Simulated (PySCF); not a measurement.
A side-by-side comparison of computed properties.

First species: C4H11PSi.
SMILES: `C1CPCC[SiH2]1`

Second species: C8H6N2.
Geometry (GFN2-xTB, Å), atoms numbered from 1 in this order:
```xyz
16
C8H6N2 angstrom
N     -2.3947   -2.0083   -0.8837
C     -1.5460   -1.3837   -0.4366
C     -0.4824   -0.6311    0.1210
C      0.9138   -1.2402    0.1200
C      1.8169   -0.0634   -0.1139
C      1.1572    1.0698   -0.3098
C     -0.3114    0.8732   -0.1781
C     -1.1995    1.6058   -1.0057
N     -1.9059    2.2130   -1.6706
C     -0.7754    0.3938    1.1781
H      1.1337   -1.7409    1.0662
H      1.0204   -1.9799   -0.6783
H      2.8863   -0.1785   -0.1225
H      1.5743    2.0346   -0.5358
H     -1.8120    0.5611    1.4355
H     -0.0829    0.4837    2.0028
```

Levels: CAM-B3LYP/def2-SVPD for HOMO energy, LUMO energy, HOMO–LUMO gap and static isotropic polarisability; TDDFT CAM-B3LYP/def2-SVPD for lowest singlet excitation; TDA CAM-B3LYP/def2-SVPD for lowest triplet excitation (Tamm–Dancoff). Geometries: GFN2-xTB. Each species is one conformer at its optimised geometry, gas phase, non-relativistic unless stated; the electronic structure was computed with PySCF and density fitting.

```
                                property  column X  column Y
                             HOMO energy  -9.32 eV  -7.97 eV
                             LUMO energy   0.14 eV   1.25 eV
                           HOMO–LUMO gap   9.46 eV   9.22 eV
               lowest singlet excitation   6.40 eV   6.44 eV
lowest triplet excitation (Tamm–Dancoff)   4.20 eV   5.38 eV
         static isotropic polarisability   90.7 au   94.8 au
```

Problem. Which column belongs to which species?

Solution. Column X is the second species and column Y the first. The first has 17 atoms and 64 electrons, the second 16 and 68.

Problem. How does each property change from the first species to the second?

Solution. HOMO energy -1.35 eV; LUMO energy -1.11 eV; HOMO–LUMO gap +0.24 eV; lowest singlet excitation -0.04 eV; lowest triplet excitation (Tamm–Dancoff) -1.18 eV; static isotropic polarisability -4.1 au.

On the first: The vertical singlet–triplet gap S1 − T1 is 1.06 eV (TDDFT singlet less Tamm–Dancoff triplet). The 8 singlets span 6.44 to 7.76 eV, and their oscillator strengths add up to 0.22.

On the second: The vertical singlet–triplet gap S1 − T1 is 2.20 eV (TDDFT singlet less Tamm–Dancoff triplet; S1: HOMO→LUMO, weight 0.94; T1: HOMO→LUMO, weight 0.73). The polarisability is 13.44 Å³ as a volume (1 au = 0.148185 Å³), or 1.33 au for each of the 68 electrons.

Of two timed runs behind this (TDDFT CAM-B3LYP/def2-SVPD; inputs of 16 to 17 atoms), the shorter took 70 s of wall time and the longer 96 s, on one thread (processor not recorded).
